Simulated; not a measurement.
BClH₅NOSi, SMILES `NB(Cl)O[SiH3]`. Total charge 0; spin multiplicity 1.

```xyz
10

N     0.368    1.635   -0.366
B    -0.563    0.697   -0.818
Cl   -1.710    1.189   -2.085
O    -0.650   -0.575   -0.352
Si    0.106   -1.523    0.753
H     1.049    1.434    0.346
H     0.405    2.568   -0.733
H     0.672   -2.705    0.062
H    -0.882   -1.950    1.772
H     1.205   -0.771    1.421
```

Question: List the harmonic frequencies (cm⁻¹, unscaled) at PBE0-D4/def2-TZVP. (Best estimate.)

Answer: the program gave: 41, 65, 117, 278, 370, 444, 537, 592, 607, 726, 736, 797, 950, 956, 976, 1013, 1244, 1443, 1627, 2201, 2248, 2251, 3635, 3741.

Question: Is this a minimum?

Answer: Yes, all 24 modes are real.

Question: Give the ideal-gas thermochemistry at 298.15 K and 1 bar (rigid rotor, harmonic oscillator; point group Cs, symmetry number 1).

Answer: Zero-point energy 165.1 kJ/mol; H(298) − E = 186.6 kJ/mol; entropy 361.4 J/(mol·K), of which translation 167.4, rotation 115.4, vibration 78.6; G(298) − E = 78.8 kJ/mol. Modes under 100 cm⁻¹ are hindered rotations or soft bends, so the harmonic entropy is rough.

Question: And at 400, 500, 600, 800 and 1000 K?

Answer: 
| T (K) | H − E (kJ/mol) | S (J/mol/K) | G − E (kJ/mol) |
| --- | --- | --- | --- |
| 400 | 198.7 | 396.2 | 40.2 |
| 500 | 212.4 | 426.8 | -1.0 |
| 600 | 227.5 | 454.3 | -45.1 |
| 800 | 260.9 | 502.2 | -140.9 |
| 1000 | 297.3 | 542.8 | -245.5 |

Wall times of runs on this molecule (10 atoms): PBE0-D4/def2-TZVP relaxation, 61 s; PBE0-D4/def2-TZVP vibrational analysis, 2.1 min. They ran on 4 threads of Arm Neoverse V1. The hosts were shared with other jobs. The program was a development build.
